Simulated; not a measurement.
Series: metal phthalocyanines. Gas-phase values, no solvent. Each species was relaxed from one start; no search for lower structures was made at this level. Multiplicities of some members were assumed. In the def2 sets, heavy atoms carry core potentials.

The numbers are results of PBE0-D3(BJ)/def2-SVP // PBE-D3(BJ)/def2-SVP run with an electronic-structure code, not measurements. All candidates: neutral, multiplicity 1.

```
Item             Result
-------------  --------
HOMO–LUMO gap   2.33 eV
LUMO           -3.02 eV
dipole moment    0.00 D
```

### Question
Say which member has these values.
(A) tin(II) phthalocyanine
(B) chlorogallium phthalocyanine
(C) hexadecafluoro Zn phthalocyanine
(D) Mg phthalocyanine

### Answer
D, Mg phthalocyanine. The others give chlorogallium phthalocyanine: 2.30 eV, -3.23 eV, 3.18 D; hexadecafluoro Zn phthalocyanine: 2.25 eV, -3.90 eV, 0.00 D; tin(II) phthalocyanine: 2.28 eV, -3.10 eV, 0.46 D
